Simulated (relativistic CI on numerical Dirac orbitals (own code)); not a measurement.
Method of calculation: Dirac-Coulomb-Breit CI, KLI orbitals optimised for each configuration, model QED (radiative potential, 1s self-energy scaled to tabulated hydrogen-like ionisation energies), unscaled Slater integrals (own radial code, finite nucleus).

Configurations in the expansion (outside the closed core [Kr] 4d10): 4f14.5s2, 4f14.5s.5p, 4f14.5s.5d, 4f13.5s2.5p, 4f14.5s.5f, 4f14.5p.5d, 4f14.5s.5g, 4f13.5s2.5d, 4f14.5s.6s, 4f14.5s.6p, 4f14.5p.5g, 4f13.5s2.5f, 4f13.5s2.6s, 4f14.5d.5f, 4f14.5s.6d, 4f13.5s2.6p, 4f14.5p2, 4f13.5p3, 4f13.5p2.5d, 4f14.5d2, 4f13.5p.5d2, 4f13.5d3, 4f14.5f2, 4f13.5p.5f2, 4f13.5d.5f2, 4f14.5p.5f, 4f13.5p2.5f, 4f13.5p.5d.5f, 4f14.5g2, 4f13.5p.5g2, 4f13.5d.5g2, 4f14.5d.5g, 4f13.5p.5d.5g, 4f13.5d2.5g. Double excitations out of closed p, d and f shells are left out; levels of such configurations are missing from the list, as are those of other unlisted configurations, and high levels can miss mixing partners. These lack a partner that the ground configuration has and come out too high: 4f13.5s2.6s, 4f13.5s2.6p, 4f13.5s2.5f.

At this charge energies of transitions that change n are usually good to better than 1 %, and those within a shell (Δn = 0) to a few per cent.

Outline of the computed level scheme of At XXIV. Lowest level of each configuration: 4f14.5s2 1S_0 at 0.000 eV; 4f14.5s.5p 3P°_0 at 46.821 eV; 4f14.5p2 3P_0 at 107.497 eV; 4f13.5s2.5p 3D_3 at 111.650 eV; 4f14.5s.5d 3D_1 at 175.302 eV; 4f14.5p.5d 3F°_2 at 225.511 eV; 4f13.5s2.5d 3P°_2 at 239.425 eV.

Some strong electric-dipole decays among the lowest 45 levels: 4f13.5s2.5d 1P°_1 → 4f14.5s2 1S_0 (7.9e+11 s⁻¹); 4f14.5p.5d 3D°_1 → 4f14.5p2 3P_0 (5.2e+11 s⁻¹); 4f14.5s.5d 3D_2 → 4f14.5s.5p 3P°_1 (4.4e+11 s⁻¹); 4f13.5s2.5d 3H°_5 → 4f13.5s2.5p 3G_4 (4.4e+11 s⁻¹); 4f13.5s2.5d 3P°_2 → 4f13.5s2.5p 3D_3 (4.3e+11 s⁻¹); 4f13.5s2.5d 3H°_4 → 4f13.5s2.5p 3G_3 (4.3e+11 s⁻¹); 4f14.5s.5d 1D_2 → 4f14.5s.5p 1P°_1 (4.2e+11 s⁻¹); 4f13.5s2.5d 3D°_3 → 4f13.5s2.5p 3D_3 (3.3e+11 s⁻¹).

LS names give the leading component of a level, which can be under half, so a name can repeat, a term be missing and a line seem to break the LS rules.

The run behind this needed 26 s of wall time on one thread of Arm Neoverse N1. The host was shared with other jobs, which can slow a run.
